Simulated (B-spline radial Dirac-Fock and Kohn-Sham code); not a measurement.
EELS cross sections of the Fm N7 edge

System: neutral fermium, [Rn] 5f12 7s2. Calculated with a radial atomic solver, using the first Born approximation with generalised oscillator strengths from a Dirac-Hartree-Slater potential (longitudinal and transverse terms; continuum final states only, so no white lines or fine structure). The edge is taken at 580.6 eV (orbital energy of the model).

Edge shape dσ/dE in barn per eV:

```
E − edge (eV)  80 kV, 5 mrad  100 kV, 100 mrad  200 kV, 10 mrad
            1           1.59              6.82             3.10
            3           1.25              5.98             2.48
            6           1.05              6.07             2.14
           10          0.958              6.94             2.01
           15          0.917              8.10             2.00
           20          0.904              8.88             2.01
           30          0.948              9.65             2.14
           40           1.17              10.7             2.61
           50           1.71              12.9             3.73
           65           3.44              20.1             7.41
           80           6.42              33.1             13.9
          100           11.4              56.4             25.2
          125           16.4              82.2             37.3
          150           18.0              93.7             42.2
          200           16.2              92.1             40.2
          250           13.0              81.5             34.3
          300           10.3              70.9             28.7
```

For the first setting the maximum lies 150 eV above the edge, a delayed edge: the centrifugal barrier keeps slow electrons of high angular momentum away from the core. The intensity 300 eV above the edge is 57 % of the maximum.
